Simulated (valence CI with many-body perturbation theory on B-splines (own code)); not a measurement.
**Which ion has this spectrum?**

A relativistic CI+MBPT calculation for an atom or ion with 7 electrons gives these levels (× 10³ cm⁻¹):

| J | Parity | E | g |
| --- | --- | --- | --- |
| 3/2 | odd | 0.00 | 1.26 |
| 3/2 | odd | 77057 | 1.40 |
| 5/2 | odd | 77163 | 1.11 |
| 1/2 | odd | 78043 | 0.53 |
| 5/2 | even | 82091 | 1.38 |
| 1/2 | even | 83652 | 1.89 |
| 3/2 | even | 83678 | 1.13 |
| 1/2 | even | 146836 | 1.95 |
| 1/2 | odd | 148369 | 0.61 |
| 3/2 | odd | 155599 | 1.25 |
| 3/2 | even | 159774 | 1.56 |
| 5/2 | even | 160073 | 1.23 |
| 3/2 | even | 161231 | 0.93 |
| 1/2 | even | 161253 | 1.29 |

The energies are calculated, and their last digits are not significant.

Q: Which is it?
A. Mt102+
B. Rg104+
C. Cn105+
D. Hs101+

A: A. Mt102+, ground level (2s^2 2p1/2^2 2p3/2) J=3/2.

A run of the calculation behind this needed 88 s of wall time on one thread of Arm Neoverse V1. The host was shared with other jobs, which can slow a run.
